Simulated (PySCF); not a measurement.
Isomers of C5H16Si2. The calculation used PBE0-D3(BJ)/def2-SVP geometry optimisation, gas phase in PySCF. One conformer each; no zero-point energy, no entropy. No frequencies were run at this level. Point groups hold within 0.08 Å.

Question: Order them by energy at this level, lowest first, and give relative energies in kcal/mol.
A. `[CH3:1][CH2:2][CH2:3][CH2:4][CH2:5][SiH2:6][SiH3:7]` with C1–C2–C3–C4 180°, C2–C3–C4–C5 180°, C3–C4–C5–Si6 180°, C4–C5–Si6–Si7 -56°
B. `[CH3:1][CH2:2][C@H:3]([CH3:4])[SiH2:5][CH2:6][SiH3:7]` with C1–C2–C3–C4 -63°, C2–C3–Si5–C6 51°, C3–Si5–C6–Si7 58°
C. `[CH3:1][CH2:2][CH2:3][SiH2:4][CH2:5][CH2:6][SiH3:7]` with C1–C2–C3–Si4 -179°, C2–C3–Si4–C5 180°, C3–Si4–C5–C6 171°, Si4–C5–C6–Si7 64°
D. `CC(C)(C)C([SiH3])[SiH3]`
E. `[CH3:1][CH:2]([CH3:3])[SiH2:4][CH2:5][CH2:6][SiH3:7]` with C1–C2–Si4–C5 180°, C2–Si4–C5–C6 57°, Si4–C5–C6–Si7 179°

Answer: B (0.0), E (4.5), C (4.7), A (5.0), D (7.6).

As drawn, the highest has a quaternary carbon, which the lowest lacks. Neighbours under 2.5 kcal/mol apart (CC(C)[SiH2]CC[SiH3] and CCC[SiH2]CC[SiH3]; CCC[SiH2]CC[SiH3] and CCCCC[SiH2][SiH3]) can change places with a better method, another conformer or zero-point energy.

```json
{"SMILES": "CC[C@H](C)[SiH2]C[SiH3]", "E (Eh)": "-778.35734", "E rel (kcal/mol)": "0.0", "dipole (D)": "0.74", "point group": "C1", "A, B, C (MHz)": "2233, 935.2, 848.8"}
{"SMILES": "CC(C)[SiH2]CC[SiH3]", "E (Eh)": "-778.35012", "E rel (kcal/mol)": "4.5", "dipole (D)": "0.79", "point group": "C1", "A, B, C (MHz)": "3472, 660.4, 612.3"}
{"SMILES": "CCC[SiH2]CC[SiH3]", "E (Eh)": "-778.34979", "E rel (kcal/mol)": "4.7", "dipole (D)": "1.43", "point group": "C1", "A, B, C (MHz)": "5547, 514.0, 492.1"}
{"SMILES": "CCCCC[SiH2][SiH3]", "E (Eh)": "-778.34930", "E rel (kcal/mol)": "5.0", "dipole (D)": "1.10", "point group": "C1", "A, B, C (MHz)": "3481, 540.1, 488.2"}
{"SMILES": "CC(C)(C)C([SiH3])[SiH3]", "E (Eh)": "-778.34516", "E rel (kcal/mol)": "7.6", "dipole (D)": "1.30", "point group": "C1", "A, B, C (MHz)": "1854, 1484, 1036"}
```

Question: How do the relative energies change in single points at PBE0/pcSseg-1 (no added dispersion term) on the same geometries?

Answer: 
| SMILES | PBE0-D3(BJ)/def2-SVP (kcal/mol) | PBE0/pcSseg-1 (kcal/mol) | shift |
| --- | --- | --- | --- |
| CC[C@H](C)[SiH2]C[SiH3] | 0.0 | 0.0 | 0.0 |
| CC(C)[SiH2]CC[SiH3] | 4.5 | 3.7 | -0.8 |
| CCC[SiH2]CC[SiH3] | 4.7 | 3.5 | -1.2 |
| CCCCC[SiH2][SiH3] | 5.0 | 3.6 | -1.4 |
| CC(C)(C)C([SiH3])[SiH3] | 7.6 | 8.8 | +1.2 |

Each column counts from its own lowest isomer. The lowest isomer stays, but the order above it changes; the largest shift is 1.4 kcal/mol.

Wall time of the runs with 23 atoms in the input: PBE0/pcSseg-1 NMR shielding (5 runs), 35 to 88 s each; PBE0-D3(BJ)/def2-SVP geometry optimisation (5 runs), 1.7 to 8.2 min each. They ran on one thread of various Arm Neoverse and Intel Xeon processors. This isn't a like-for-like benchmark. The hosts were shared with other jobs, which can slow a run.
